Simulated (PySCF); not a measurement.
Isomers of C3H12OSi3.

All values: PBE0/pcSseg-1 (PySCF) at GFN2-xTB geometries, gas phase, one conformer each.

**Question.** Rank by dipole moment, lowest first.
A. `[O:1]=[CH:2][CH2:3][CH2:4][SiH2:5][SiH2:6][SiH3:7]` with O1–C2–C3–C4 16°, C2–C3–C4–Si5 -48°, C3–C4–Si5–Si6 99°, C4–Si5–Si6–Si7 -14°
B. `[CH2:1]=[CH:2][CH2:3][SiH2:4][SiH2:5][O:6][SiH3:7]` with C1–C2–C3–Si4 -102°, C2–C3–Si4–Si5 -57°, C3–Si4–Si5–O6 173°, Si4–Si5–O6–Si7 -87°
C. `[CH3:1][C:2](=[O:3])[Si:4]([CH3:5])([SiH3:6])[SiH3:7]` with C1–C2–Si4–C5 -168°
D. `[CH2:1]=[CH:2][CH2:3][O:4][SiH2:5][SiH2:6][SiH3:7]` with C1–C2–C3–O4 -5°, C2–C3–O4–Si5 -87°, C3–O4–Si5–Si6 175°, O4–Si5–Si6–Si7 -16°

**Answer.** B (0.17 D), D (1.35 D), C (1.76 D), A (3.57 D).

**Question.** Rank by the lowest IAO charge on any atom, lowest value first.
A. `[CH2:1]=[CH:2][CH2:3][O:4][SiH2:5][SiH2:6][SiH3:7]` with C1–C2–C3–O4 -5°, C2–C3–O4–Si5 -87°, C3–O4–Si5–Si6 175°, O4–Si5–Si6–Si7 -16°
B. `[O:1]=[CH:2][CH2:3][CH2:4][SiH2:5][SiH2:6][SiH3:7]` with O1–C2–C3–C4 16°, C2–C3–C4–Si5 -48°, C3–C4–Si5–Si6 99°, C4–Si5–Si6–Si7 -14°
C. `[CH3:1][C@H:2]1[CH2:3][SiH2:4][O:5][SiH2:6][SiH2:7]1` with C1–C2–C3–Si4 59°, C2–C3–Si4–O5 40°, C3–Si4–O5–Si6 -9°, Si4–O5–Si6–Si7 5°
D. `[CH3:1][C:2](=[O:3])[Si:4]([CH3:5])([SiH3:6])[SiH3:7]` with C1–C2–Si4–C5 -168°

**Answer.** C (-0.886 e), D (-0.682 e), A (-0.646 e), B (-0.525 e).

**Question.** Rank by HOMO energy, lowest first.
A. `[CH3:1][C:2](=[O:3])[Si:4]([CH3:5])([SiH3:6])[SiH3:7]` with C1–C2–Si4–C5 -168°
B. `[CH3:1][C@H:2]1[CH2:3][SiH2:4][O:5][SiH2:6][SiH2:7]1` with C1–C2–C3–Si4 59°, C2–C3–Si4–O5 40°, C3–Si4–O5–Si6 -9°, Si4–O5–Si6–Si7 5°
C. `[CH2:1]=[CH:2][CH2:3][SiH2:4][SiH2:5][O:6][SiH3:7]` with C1–C2–C3–Si4 -102°, C2–C3–Si4–Si5 -57°, C3–Si4–Si5–O6 173°, Si4–Si5–O6–Si7 -87°

**Answer.** B (-7.56 eV), C (-7.14 eV), A (-6.75 eV).

All values together:

```tsv
SMILES	μ (D)	HOMO (eV)	LUMO (eV)	lowest IAO charge (e)	highest IAO charge (e)	lowest Hirshfeld charge (e)	highest Hirshfeld charge (e)
O=CCC[SiH2][SiH2][SiH3]	3.57	-7.66	-1.26	-0.525 (C)	+0.474 (Si)	-0.159 (C)	+0.224 (Si)
C[C@H]1C[SiH2]O[SiH2][SiH2]1	1.49	-7.56	-0.59	-0.886 (O)	+0.997 (Si)	-0.307 (O)	+0.399 (Si)
C=CCO[SiH2][SiH2][SiH3]	1.35	-7.59	-0.72	-0.646 (O)	+0.732 (Si)	-0.212 (O)	+0.308 (Si)
C=CC[SiH2][SiH2]O[SiH3]	0.17	-7.14	-0.62	-0.895 (O)	+0.893 (Si)	-0.307 (O)	+0.394 (Si)
CC(=O)[Si](C)([SiH3])[SiH3]	1.76	-6.75	-1.19	-0.682 (C)	+0.397 (Si)	-0.218 (O)	+0.212 (Si)
```

Conformers: `[O:1]=[CH:2][CH2:3][CH2:4][SiH2:5][SiH2:6][SiH3:7]` with O1–C2–C3–C4 16°, C2–C3–C4–Si5 -48°, C3–C4–Si5–Si6 99°, C4–Si5–Si6–Si7 -14°; `[CH3:1][C@H:2]1[CH2:3][SiH2:4][O:5][SiH2:6][SiH2:7]1` with C1–C2–C3–Si4 59°, C2–C3–Si4–O5 40°, C3–Si4–O5–Si6 -9°, Si4–O5–Si6–Si7 5°; `[CH2:1]=[CH:2][CH2:3][O:4][SiH2:5][SiH2:6][SiH3:7]` with C1–C2–C3–O4 -5°, C2–C3–O4–Si5 -87°, C3–O4–Si5–Si6 175°, O4–Si5–Si6–Si7 -16°; `[CH2:1]=[CH:2][CH2:3][SiH2:4][SiH2:5][O:6][SiH3:7]` with C1–C2–C3–Si4 -102°, C2–C3–Si4–Si5 -57°, C3–Si4–Si5–O6 173°, Si4–Si5–O6–Si7 -87°; `[CH3:1][C:2](=[O:3])[Si:4]([CH3:5])([SiH3:6])[SiH3:7]` with C1–C2–Si4–C5 -168°.

Timing: 5 timed runs behind this (PBE0/pcSseg-1 NMR shielding; inputs of 19 atoms) took 44 to 83 s of wall time each (median 68 s), on one thread of Arm Neoverse N1 or Arm Neoverse V1. The hosts were shared, so the times are rough.
